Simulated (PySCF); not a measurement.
HOSi, SMILES [OH+]=[Si] (connectivity only; charge and spin as stated), charge +1, multiplicity 1. Atoms are numbered in the order given.

```xyz
3

O      0.0000     0.0000     0.8973
Si     0.0000     0.0000    -0.6459
H      0.0000     0.0000     1.8646
```
Charge +1, spin multiplicity 1.

Geometry optimised at B3LYP-D3(BJ)/def2-TZVPD. The isomer is the one that the SMILES or the coordinates give; other isomers of the formula were not compared.

Level of theory: r2SCAN/def2-TZVPD run with PySCF.

Mulliken values depend strongly on the basis, most of all with diffuse functions as here. ESP charges are fitted to the potential on shells at 1.4 to 2.0 van der Waals radii. Atomic charges (e):

```
atom  ESP fit  Mulliken    IAO  meta-Löwdin
----  -------  --------  -----  -----------
O1      -0.45     -0.25  -0.65        -0.58
Si2      0.94      0.82   1.19         1.14
H3       0.51      0.43   0.46         0.44
```
